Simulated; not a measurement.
Input (CAM-B3LYP/def2-TZVPD):

Input:
```yaml
crystal:
  periodic: [false, false, false]
  atoms:
    - {symbol: C, position_ang: [-2.74580780, -0.62410298, -0.44621749]}
    - {symbol: C, position_ang: [-1.55166197, 0.03437688, 0.23800831]}
    - {symbol: C, position_ang: [-0.26182061, -0.15429577, -0.56306513]}
    - {symbol: C, position_ang: [0.94821232, 0.55620123, -0.03081922]}
    - {symbol: C, position_ang: [2.23192946, 0.40746550, -0.79009125]}
    - {symbol: O, position_ang: [1.18481100, -0.07677074, 1.44513193]}
    - {symbol: H, position_ang: [-2.59357375, -1.69865528, -0.56488593]}
    - {symbol: H, position_ang: [-3.65238228, -0.48011831, 0.14003765]}
    - {symbol: H, position_ang: [-2.91727063, -0.19775165, -1.43616559]}
    - {symbol: H, position_ang: [-1.43427877, -0.37742555, 1.24397570]}
    - {symbol: H, position_ang: [-1.73841208, 1.10447227, 0.36397448]}
    - {symbol: H, position_ang: [-0.39636295, 0.24950048, -1.57309016]}
    - {symbol: H, position_ang: [-0.03163180, -1.21647740, -0.71089481]}
    - {symbol: H, position_ang: [0.73556068, 1.57943068, 0.27182404]}
    - {symbol: H, position_ang: [3.07496941, 0.87801718, -0.28195470]}
    - {symbol: H, position_ang: [2.10963562, 0.92442185, -1.74477500]}
    - {symbol: H, position_ang: [2.46178126, -0.63663556, -1.00583354]}
    - {symbol: H, position_ang: [2.01600122, 0.21864012, 1.85870004]}
    - {symbol: H, position_ang: [1.16236780, -1.05112203, 1.43114127]}
basis:
  gaussian:
    orbitals: def2-TZVPD
hamiltonian:
  xc: {name: CAM-B3LYP}
total_charge: 1
output: {forces: true}
```

End of the output:

```
mean field: 2.83 GiB planned
mean field evaluation 1: about -7419.7707 eV, gradient 8.8e1 eV
mean field evaluation 2: about -7421.5071 eV, gradient 8.4e1 eV
mean field evaluation 4: about -7435.8573 eV, gradient 4.2e0 eV
mean field evaluation 8: about -7435.8917 eV, gradient 4.0e-2 eV
mean field evaluation 16: about -7435.8326 eV, gradient 1.0e-4 eV
mean field -7435.83263857 eV, -273.2618092792 hartree, gradient 1.2e-5 eV, S^2 0.000000; 0 other end points of the search recorded, 0 dependent functions left out
the calculation of the forces begins
reference -7435.83280151 eV, -273.2618152671 hartree; 25, 25 occupied and 317, 317 virtual orbitals, 1717 factors
Total energy: -7435.83280151 eV, -273.2618152671 hartree
Atom 0 at    -2.745808    -0.624103    -0.446217 Å, force     0.087953     0.043620     0.040587 eV/Å
Atom 1 at    -1.551662     0.034377     0.238008 Å, force     0.029664    -0.043828    -0.086735 eV/Å
Atom 2 at    -0.261821    -0.154296    -0.563065 Å, force    -0.015783     0.036814     0.047805 eV/Å
Atom 3 at     0.948212     0.556201    -0.030819 Å, force     0.016138    -0.110178     0.172510 eV/Å
Atom 4 at     2.231929     0.407465    -0.790091 Å, force    -0.078418     0.002910     0.038755 eV/Å
Atom 5 at     1.184811    -0.076771     1.445132 Å, force     0.018073     0.064686    -0.276533 eV/Å
Atom 6 at    -2.593574    -1.698655    -0.564886 Å, force    -0.005207     0.031156     0.004270 eV/Å
Atom 7 at    -3.652382    -0.480118     0.140038 Å, force     0.024765    -0.004037    -0.017238 eV/Å
Atom 8 at    -2.917271    -0.197752    -1.436166 Å, force     0.003259    -0.012072     0.029502 eV/Å
Atom 9 at    -1.434279    -0.377426     1.243976 Å, force    -0.010527     0.008348    -0.026133 eV/Å
Atom 10 at    -1.738412     1.104472     0.363974 Å, force    -0.002960    -0.030246    -0.006738 eV/Å
Atom 11 at    -0.396363     0.249500    -1.573090 Å, force     0.002076    -0.009355     0.033205 eV/Å
Atom 12 at    -0.031632    -1.216477    -0.710895 Å, force    -0.006731     0.024150     0.012920 eV/Å
Atom 13 at     0.735561     1.579431     0.271824 Å, force     0.002550    -0.014758    -0.012572 eV/Å
Atom 14 at     3.074969     0.878017    -0.281955 Å, force    -0.023638    -0.014143    -0.006134 eV/Å
Atom 15 at     2.109636     0.924422    -1.744775 Å, force    -0.000775    -0.015028     0.032065 eV/Å
Atom 16 at     2.461781    -0.636636    -1.005834 Å, force    -0.004619     0.022339     0.005929 eV/Å
Atom 17 at     2.016001     0.218640     1.858700 Å, force    -0.025133    -0.000659    -0.000971 eV/Å
Atom 18 at     1.162368    -1.051122     1.431141 Å, force    -0.010687     0.020280     0.015505 eV/Å
Dipole moment:     1.102514    -0.026990     0.489599 e Å
```
